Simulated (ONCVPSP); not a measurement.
# Scattering properties, ONCV potential for Th

ONCVPSP 4.0.1 input, shortened (lines: element, Z, core and valence counts, functional; n l f; lmax; l rc ep ncon nbas qcut; lloc lpopt rc5 dvloc0; l nproj debl; icmod fcfact rcfact), PBEsol, scalar-relativistic:

```
  Th 90.00   12    6  -116133      upf
    1    0    2.00
    2    0    2.00
    2    1    6.00
    3    0    2.00
    3    1    6.00
    3    2   10.00
    4    0    2.00
    4    1    6.00
    4    2   10.00
    4    3   14.00
    5    0    2.00
    5    1    6.00
    5    2   10.00
    5    3    1.00
    6    0    2.00
    6    1    6.00
    6    2    1.00
    7    0    2.00
    3
    0    2.65    0.00    3    7    4.20
    1    2.55    0.00    4    7    4.80
    2    1.40    0.00    3    7    9.90
    3    1.55    0.00    4    7    7.70
    4    3    1.10    0.00
    0    2    1.40
    1    2    0.30
    2    2    0.80
    3    2    1.80
    3    3.75    1.10
```

In the p channel the program set the typed energies aside and used -0.788, 0.250 Ha.

The phase is arctan(r·R′/R) of the radial function R(r), unwrapped; energies in Ha, scanned from -5 to 5 Ha. A pole is an energy at which the radial function vanishes at the test radius. The pseudo phase is shifted by a multiple of π to meet the all-electron one at the reference energy, and phase errors are pseudo minus all-electron; the curves can meet again beyond the range given. Levels narrower than the energy grid can be missing from the lists of poles. Where the grid stepped over a known ghost or core level, its pole and its step of π were put in at the level’s energy.

| channel | radius (bohr) | reference energy (Ha) | poles, all-electron | poles, pseudo | unbroken range about the reference energy with phases within 0.05 rad | phase error 1 Ha above the reference energy (rad) |
| --- | --- | --- | --- | --- | --- | --- |
| s | 2.69 | -0.15 | -1.48, 2.30 | -4.93, -1.48, 2.13, 4.77 | -4.9 to 2.7 | -0.004 |
| p | 2.59 | -0.79 | -0.39, 3.87 | -1.00, -0.39, 3.83 | above -1.0 | +0.000 |
| d | 1.42 | -0.09 | -2.37 | -2.37 | the whole range | +0.000 |
| f | 1.58 | -0.05 | 1.46 | 1.46 | below 4.1 | -0.000 |

Note: ghosts flagged at negative energy: s at -134.1 eV, p at -27.3 eV; no localised positive-energy state flagged. A true bound ghost makes a file unfit for plane-wave use.

Phases in the f channel:

```json
{"E (Ha)": "-4.96", "all-electron": "1.308", "pseudo": "1.307"}
{"E (Ha)": "-4.72", "all-electron": "1.299", "pseudo": "1.298"}
{"E (Ha)": "-4.48", "all-electron": "1.288", "pseudo": "1.287"}
{"E (Ha)": "-4.24", "all-electron": "1.277", "pseudo": "1.276"}
{"E (Ha)": "-4.00", "all-electron": "1.264", "pseudo": "1.263"}
{"E (Ha)": "-3.76", "all-electron": "1.250", "pseudo": "1.248"}
{"E (Ha)": "-3.52", "all-electron": "1.233", "pseudo": "1.232"}
{"E (Ha)": "-3.28", "all-electron": "1.214", "pseudo": "1.212"}
{"E (Ha)": "-3.04", "all-electron": "1.191", "pseudo": "1.189"}
{"E (Ha)": "-2.80", "all-electron": "1.164", "pseudo": "1.162"}
{"E (Ha)": "-2.56", "all-electron": "1.131", "pseudo": "1.129"}
{"E (Ha)": "-2.32", "all-electron": "1.090", "pseudo": "1.089"}
{"E (Ha)": "-2.08", "all-electron": "1.038", "pseudo": "1.036"}
{"E (Ha)": "-1.84", "all-electron": "0.969", "pseudo": "0.967"}
{"E (Ha)": "-1.60", "all-electron": "0.874", "pseudo": "0.872"}
{"E (Ha)": "-1.36", "all-electron": "0.736", "pseudo": "0.735"}
{"E (Ha)": "-1.12", "all-electron": "0.529", "pseudo": "0.527"}
{"E (Ha)": "-0.88", "all-electron": "0.216", "pseudo": "0.215"}
{"E (Ha)": "-0.64", "all-electron": "-0.200", "pseudo": "-0.200"}
{"E (Ha)": "-0.40", "all-electron": "-0.613", "pseudo": "-0.613"}
{"E (Ha)": "-0.16", "all-electron": "-0.921", "pseudo": "-0.921"}
{"E (Ha)": "0.08", "all-electron": "-1.126", "pseudo": "-1.126"}
{"E (Ha)": "0.32", "all-electron": "-1.264", "pseudo": "-1.264"}
{"E (Ha)": "0.56", "all-electron": "-1.362", "pseudo": "-1.362"}
{"E (Ha)": "0.80", "all-electron": "-1.435", "pseudo": "-1.435"}
{"E (Ha)": "1.04", "all-electron": "-1.492", "pseudo": "-1.492"}
{"E (Ha)": "1.28", "all-electron": "-1.540", "pseudo": "-1.540"}
{"E (Ha)": "1.52", "all-electron": "-1.581", "pseudo": "-1.581"}
{"E (Ha)": "1.76", "all-electron": "-1.619", "pseudo": "-1.619"}
{"E (Ha)": "2.00", "all-electron": "-1.654", "pseudo": "-1.654"}
{"E (Ha)": "2.24", "all-electron": "-1.689", "pseudo": "-1.689"}
{"E (Ha)": "2.48", "all-electron": "-1.724", "pseudo": "-1.724"}
{"E (Ha)": "2.72", "all-electron": "-1.761", "pseudo": "-1.762"}
{"E (Ha)": "2.96", "all-electron": "-1.802", "pseudo": "-1.805"}
{"E (Ha)": "3.20", "all-electron": "-1.850", "pseudo": "-1.854"}
{"E (Ha)": "3.44", "all-electron": "-1.907", "pseudo": "-1.915"}
{"E (Ha)": "3.68", "all-electron": "-1.978", "pseudo": "-1.994"}
{"E (Ha)": "3.92", "all-electron": "-2.072", "pseudo": "-2.103"}
{"E (Ha)": "4.16", "all-electron": "-2.201", "pseudo": "-2.263"}
{"E (Ha)": "4.40", "all-electron": "-2.389", "pseudo": "-2.514"}
{"E (Ha)": "4.64", "all-electron": "-2.664", "pseudo": "-2.899"}
{"E (Ha)": "4.88", "all-electron": "-3.037", "pseudo": "-3.378"}
```

The ONCVPSP run behind this took 5 s on one thread (processor not recorded).
